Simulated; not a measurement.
The numbers below are computed, except where a source is named.
Q: The uranium ion U2+, 90 electrons, occupied as [Rn] 5f4 (the NIST ground configuration). Code: a radial shooting solver on a logarithmic mesh with Libxc functionals. Model: Dirac Kohn-Sham, PBE, spin-unpolarised, spherical densities, finite nucleus; open shells fill j = l - 1/2 first; Fermi nuclear charge, rms radius 5.8571 fm. Some entries of the table are withheld. Estimate them.

orbital  occ.  eigenvalue (hartree)  <r> (bohr)  <r^2> (bohr^2)
1s1/2       2             -4250.212     0.01366       0.0002621
2s1/2       2             -794.0926     0.05655        0.003861
2p1/2       2             -766.5640         (1)        0.002657
2p3/2       4             -625.9339         (2)        0.003822
3s1/2       2             -200.6713      0.1472         0.02497
3p1/2       2             -187.9658      0.1382         0.02241
3p3/2       4             -155.5661      0.1566         0.02853
3d3/2       4                   (3)      0.1351         0.02141
3d5/2       6                   (4)      0.1405         0.02304
4s1/2       2             -51.34399      0.3201          0.1158
4p1/2       2             -45.58242      0.3183          0.1155
4p3/2       4             -37.13719      0.3548          0.1430
4d3/2       4             -27.87740         (5)          0.1425
4d5/2       6             -26.32348         (6)          0.1513
4f5/2       6             -14.15665      0.3521             (7)
4f7/2       8             -13.75195      0.3575             (8)
5s1/2       2             -11.62871      0.6685          0.4997
5p1/2       2              -9.38927      0.6955          0.5433
5p3/2       4              -7.39790      0.7750          0.6743
5d3/2       4              -4.10813      0.8709          0.8623
5d5/2       6              -3.81424      0.8996          0.9201
6s1/2       2              -2.11385       1.491           2.484
6p1/2       2              -1.47993       1.672             (9)
6p3/2       4              -1.16790       1.911            (10)
5f5/2       4              -0.49405       1.532           2.955
5f7/2       0              -0.46603       1.587           3.185

A: 
(1) 2p1/2 <r> (bohr): 0.04577
(2) 2p3/2 <r> (bohr): 0.05599
(3) 3d3/2 eigenvalue (hartree): -135.1330
(4) 3d5/2 eigenvalue (hartree): -128.5566
(5) 4d3/2 <r> (bohr): 0.3516
(6) 4d5/2 <r> (bohr): 0.3626
(7) 4f5/2 <r^2> (bohr^2): 0.1453
(8) 4f7/2 <r^2> (bohr^2): 0.1496
(9) 6p1/2 <r^2> (bohr^2): 3.143
(10) 6p3/2 <r^2> (bohr^2): 4.107

The run behind this took 0.26 s of wall time on one thread (processor not recorded).
